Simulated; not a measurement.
`[CH3][Ga]([Cl])[Cl]` + `O=C/C=C\O` → `[Cl][Ga-]1([Cl])[O]C=CC=[O+]1` + CH₄  (ligand exchange at a Ga–C bond)

Program: an electronic-structure code. Geometries: PBE0-D4/def2-TZVP. ΔE: electronic, gas phase. CBS: MP2 limit from def2 TZ/QZ plus the TZ coupled-cluster correction, frozen cores. This one scheme is used for every species. Functionals use def2-TZVPP. For Ga outer-core shells are correlated without core-valence functions, which leaves a few kJ/mol of doubt a bond. Scalar relativity is left out up to krypton. One conformer a species, not always the lowest.

```csv
level,ΔE (eV)
revPBE-D4,-1.51
B2PLYP,-1.67
RPA@PBE/def2-TZVPP,-1.77
MP2/def2-TZVPP,-1.73
```

(1) What does CCSD(T)/CBS give? (An estimate is asked.)

Largest T1 diagnostic among the species: 0.018.

Results:

(1) Computed: -1.66 eV. The listed levels differ from it by 0.15, -0.01, -0.11, -0.07 eV.

From PBE to PBE0 (25 % exact exchange), in def2-TZVPP and without D4, ΔE moves by −0.16 eV. At CCSD(T), def2-SVP lies −0.23 eV from the extrapolated value and def2-TZVPP −0.10 eV. In def2-TZVPP, CCSD(T) changes the Hartree–Fock value by +0.27 eV (the triples alone add +0.02 eV) and MP2 changes it by +0.30 eV.

CCSD(T)/CBS has its own doubt, a few kJ/mol and more with outer-core shells, so smaller differences from it don't rank the levels.

Wall times of runs on species here: PBE0-D4/def2-TZVP vibrational analysis (4 runs), 1.7 s to 3 min each. They ran on 2 to 4 threads of Arm Neoverse V1 (where recorded), plus one NVIDIA H100 GPU for one of the runs. Some shared hosts and GPUs; development build.
